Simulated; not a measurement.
Reactions of CH$_{6}$SeSn, SMILES `C[Se][SnH3]`.

Gas-phase electronic energies from the program, PBE0-D4/def2-TZVP geometries. CBS: MP2 limit from def2 TZ/QZ plus the TZ coupled-cluster correction, frozen cores. This one scheme is used for every species. Triplets are unrestricted, without spin–orbit coupling. Elements past krypton have def2 core potentials. For As, Se, Sn outer-core shells are correlated without core-valence functions, which leaves a few kJ/mol of doubt a bond. Scalar relativity is left out up to krypton. Each species was taken in one conformer, which may not be the lowest.

Problem. Order these by ΔE at CCSD(T)/CBS, lowest first. (Estimate.)
A. `C[Se][SnH3]` + H₂ → `[SeH][SnH3]` + CH₄
B. `C[Se][SnH3]` + `CC(Cl)CCCl` → `C[Se][SnH2][Cl]` + `CCC(C)Cl`
C. `C[Se][SnH3]` → `[CH2]` (triplet) + `[SeH][SnH3]`
D. `C[Se][SnH3]` + `NBCN` → `N[BH][SnH3]` + `C[Se]CN`
E. `C[Se][SnH3]` + `O[SiH2]C[AsH2]` → `C[Se][AsH2]` + `O[SiH2][CH2][SnH3]`
F. `C[Se][SnH3]` + `OC[SiH2][SiH2]O` → `O[SiH2][SiH2][SnH3]` + `C[Se]CO`
G. `C[Se][SnH3]` + `F[SiH3]` → `F[SiH2][SnH3]` + `C[SeH]`

Solution. B (-161.9 kJ/mol), A (-76.0 kJ/mol), E (+24.0 kJ/mol), F (+40.4 kJ/mol), G (+61.7 kJ/mol), D (+94.6 kJ/mol), C (+427.1 kJ/mol).

Largest T1 diagnostic: 0.014, for `N[BH][SnH3]`.

Wall times of runs on species here: PBE0-D4/def2-TZVP vibrational analysis (16 runs), 0.15 s to 3.7 min each. They ran on 2 to 4 threads of various AMD EPYC, Arm Neoverse and Intel Xeon processors (where recorded), plus one NVIDIA H100 GPU for one of the runs. Some shared hosts and GPUs; development build.
